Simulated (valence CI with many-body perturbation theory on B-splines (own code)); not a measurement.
**Which ion has this spectrum?**

A relativistic CI+MBPT calculation for an atom or ion with 50 electrons gives these levels (cm⁻¹):

| J | Parity | E | g |
| --- | --- | --- | --- |
| 4 | even | 0 | 0.80 |
| 2 | even | 58279 | 0.85 |
| 0 | even | 189916 |  |
| 5 | even | 298562 | 0.95 |
| 4 | even | 330751 | 0.94 |
| 1 | even | 346757 | 0.28 |
| 6 | even | 353010 | 0.96 |
| 7 | even | 359265 | 0.97 |
| 3 | even | 362471 | 0.93 |
| 8 | even | 363472 | 0.98 |
| 2 | even | 366836 | 0.79 |
| 3 | even | 375210 | 1.07 |
| 2 | even | 390931 | 1.26 |
| 5 | even | 412667 | 1.03 |

The energies are calculated, and their last digits are not significant.

Task: Which is it?
A. Rg61+
B. Ds60+
C. Fl64+
D. Cn62+

Result: A. Rg61+, ground level (4f5/2^4) J=4.

Run time: the run behind this needed 1.9 min of wall time on one thread of Intel Xeon at 2.3 GHz. The host was shared with other jobs, which can slow a run.
